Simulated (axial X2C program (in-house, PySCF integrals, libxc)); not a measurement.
Spin–orbit effects down a group: molecules with At, HF

Computed with an axial X2C code built on PySCF integrals, spin-free (one-electron X2C) or two-component (2c: spin–orbit coupling with atomic mean-field Coulomb and Gaunt terms, which also bring small scalar terms), in Dyall basis sets with cores contracted in-house; open shells are unrestricted.

Basis sets: Al dyall-v3z, At dyall-cv3z, B dyall-v3z, Ga dyall-cv3z.

| molecule | spin-free state | Re (Å) | ωe (cm⁻¹) | De (eV) | 2c state | Re 2c (Å) | ωe 2c (cm⁻¹) | De 2c (eV) |
| --- | --- | --- | --- | --- | --- | --- | --- | --- |
| BAt | M_S = 0, Λ = 0 | 2.252 | 524.1 | 1.87 | Ω = 0 | 2.275 | 501.7 | 1.10 |
| AlAt | M_S = 0, Λ = 0 | 2.672 | 278.3 | 2.54 | Ω = 0 | 2.693 | 268.8 | 1.78 |
| GaAt | M_S = 0, Λ = 0 | 2.715 | 182.2 | 2.40 | Ω = 0 | 2.735 | 176.7 | n/a |

Each entry is the lowest single determinant of a limited PBE0 search at one distance. De goes to single-determinant-based atoms at the same level (for ions the charge split of lowest energy) and is withheld (n/a) where an atom does not fit its ground term or J level. Main or longest-lived isotopes. Some light 2c atoms are not at their ground J level, so De misses part of their lowering (0.04 eV or less).

Time and hardware: 6 timed runs behind this (inputs of 2 atoms) took 1.7 to 7.2 s of wall time each (median 3.4 s), on one thread of AMD EPYC 7B13 (Zen 3) or Arm Neoverse V2. The hosts were shared with other jobs.
